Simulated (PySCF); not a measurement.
ClCrO2, charge +1, singlet, geometry from GFN2-xTB (such geometries of metal compounds can be far from the true shape) (the multiplicity is a formal guess).

PySCF was given this input:
```python
from pyscf import gto, scf, dft, solvent

mol = gto.Mole()
mol.atom = '''
    Cr    0.310475   -0.011522    0.390683
    O     1.504119   -0.669543   -0.340246
    O    -0.513975   -0.994946    1.253930
    Cl   -0.904267    0.799555   -0.981521
'''
mol.basis = 'def2-svp'
mol.charge = 1
mol.spin = 0
mol.verbose = 4
mol.build()

mf = dft.RKS(mol)
mf.xc = 'b3lyp'
mf = mf.PCM()
mf.with_solvent.method = 'IEF-PCM'
mf.with_solvent.eps = 35.688
mf.with_solvent.vdw_scale = 1.0
mf.kernel()
```

Question: Estimate the Mulliken (on the basis functions themselves) charges in atom order that B3LYP/def2-SVP, IEF-PCM(acetonitrile) run with PySCF returns for this input.

Answer: Cr1 1.20, O2 -0.19, O3 -0.19, Cl4 0.19

Question: Give the HOMO energy at the level B3LYP/def2-SVP, IEF-PCM(acetonitrile).

Answer: -10.33 eV

Question: Give the nuclear repulsion energy at the level B3LYP/def2-SVP, IEF-PCM(acetonitrile).

Answer: 301.9344 Eh

Question: Give the HOMO-LUMO gap at the level B3LYP/def2-SVP, IEF-PCM(acetonitrile).

Answer: 3.47 eV
